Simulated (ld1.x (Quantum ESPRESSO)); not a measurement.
## Pseudopotential generation for promethium (Pm): TM, PBE, scalar-relativistic.

```json
{"Element": "Pm (Z = 61)", "Generator": "ld1.x (Quantum ESPRESSO) 7.5", "Type": "norm-conserving Troullier–Martins (Kleinman–Bylander form)", "Functional": "PBE", "Relativity": "scalar-relativistic", "Frozen core": "[Kr] 4d10 4f4", "Valence charge": "11", "Reference configuration": "5s2 5p6 5d1 6s2 6p0", "Partial waves": "5s (bound): rc 1.95 bohr; 5p (bound): rc 1.70 bohr; 5d (bound): rc 2.60 bohr", "Local potential": "all-electron potential smoothed inside 2.35 bohr (lloc = -1)", "Core correction": "Bessel-smoothed model core, default radius (core density twice the valence density)"}
```

Occupied shells without a wave of their own: 6s. They enter only through the test configuration that unscreens the potential, and ld1.x also counts them in the model core charge.

All-electron outer shells of the reference configuration (PBE, scalar-relativistic, ld1.x):

```
shell  level (eV)  outermost node (bohr)  outermost maximum (bohr)
   4d     -129.31                   0.29                      0.60
   5s      -45.21                   0.70                      1.27
   5p      -25.34                   0.75                      1.44
   4f       -7.48                      –                      0.62
   6s       -3.93                   1.70                      3.54
   5d       -2.84                   0.85                      2.04
   6p       -1.34                   2.03                      4.72
```

Calculated quality:

```
Cutoffs needed           : 50 Ry and 70 Ry (the cutoffs (Ry, on a coarse ladder) from which the occupation-weighted sum of valence levels, in a spherical-Bessel basis at the reference potential, stays within 10 and 1 mRy of its value at 400 Ry)
Ghost test               : no extra level below or beside the all-electron valence levels (s, p, d, f tested) (spherical-Bessel basis up to 400 Ry, 20 bohr box)
Largest excitation error : -453 meV (all-electron minus pseudo) for 5s1 5p6 5d1 6s2 6p0, out of 7 test configurations
```

ld1.x takes every shell without a wave as core, so the model core holds the 6s electrons as well and exchange and correlation see them twice. This cancels in the reference configuration, but the file is broken for other ones, and its errors say nothing about a proper core correction.

Generation and tests took about 1.6 s on one core of a shared server CPU.
